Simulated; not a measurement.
Computed order of ionisation of niobium. At each step one electron was removed from each of the four highest sub-shells of the ion before, moves of one valence electron (up to charge 6) and the configuration listed by NIST were tried, and the lowest configuration was kept. Calculated with a radial shooting solver on a logarithmic mesh with Libxc functionals: Dirac Kohn-Sham, PBE, spin-unpolarised, spherical densities, finite nucleus; Fermi nuclear charge, rms radius of each element as measured or else 0.836 A^(1/3) + 0.57 fm. Sub-shells are occupied by j as written (lower j first in brackets).

\begin{tabular}{lrrrrrr}
species & lowest configuration found & NIST configuration & margin to the next tried (eV) & IE (eV) & NIST IE (eV) & kind \\ \hline
Nb & [Kr] 4d(3/2: 3, 5/2: 0) 5s2 & [Kr] 4d(3/2: 4, 5/2: 0) 5s1 lies 0.462 eV higher & 0.462 & 7.070 & 6.759 & exp. \\
Nb+ & [Kr] 4d(3/2: 4, 5/2: 0) & same & 0.444 & 14.080 & 14.320 & semi-emp. \\
Nb2+ & [Kr] 4d(3/2: 3, 5/2: 0) & same & 2.898 & 24.800 & 25.040 & semi-emp. \\
Nb3+ & [Kr] 4d(3/2: 2, 5/2: 0) & same & 5.866 & 37.020 & 37.61 & exp. \\
Nb4+ & [Kr] 4d(3/2: 1, 5/2: 0) & same & 9.205 & 50.445 & 50.573 & exp. \\
Nb5+ & [Kr] & same & 35.878 & 102.00 & 102.07 & semi-emp. \\
Nb6+ & [Ar] 3d10 4s2 4p(1/2: 2, 3/2: 3) & same & 2.523 & 119.96 & 119.1 & exp. \\
Nb7+ & [Ar] 3d10 4s2 4p(1/2: 2, 3/2: 2) & same & 2.674 & 138.50 & 136 & theory \\
Nb8+ & [Ar] 3d10 4s2 4p(1/2: 2, 3/2: 1) & same & 2.829 & 157.56 & 159 & semi-emp. \\
Nb9+ & [Ar] 3d10 4s2 4p(1/2: 2, 3/2: 0) & same & 2.989 & 180.22 & 180 & theory \\
Nb10+ & [Ar] 3d10 4s2 4p(1/2: 1, 3/2: 0) & same & 26.030 & 200.47 & 200.3 & semi-emp. \\
Nb11+ & [Ar] 3d10 4s2 & same & 26.503 & 248.05 & 246.1 & semi-emp. \\
Nb12+ & [Ar] 3d10 4s1 & same & 177.77 & 270.09 & 268.59 & exp. \\
Nb13+ & [Ar] 3d10 & same & 184.07 & 483.19 & 483 & semi-emp. \\
\end{tabular}

Reference values: NIST Atomic Spectra Database (exp. = measured, semi-emp. = semi-empirical, theory = theoretical value adopted there). Spin polarisation and multiplet splitting are left out, so open shells lie too high by an amount that depends on their filling.

Beside tabulated values, note that spin-unpolarised runs miss the spin-polarisation part of the exchange energy of open shells.

Time and hardware: 15 timed runs behind this needed 0.1 to 0.18 s of wall time each (median 0.14 s), on one thread (processor not recorded).
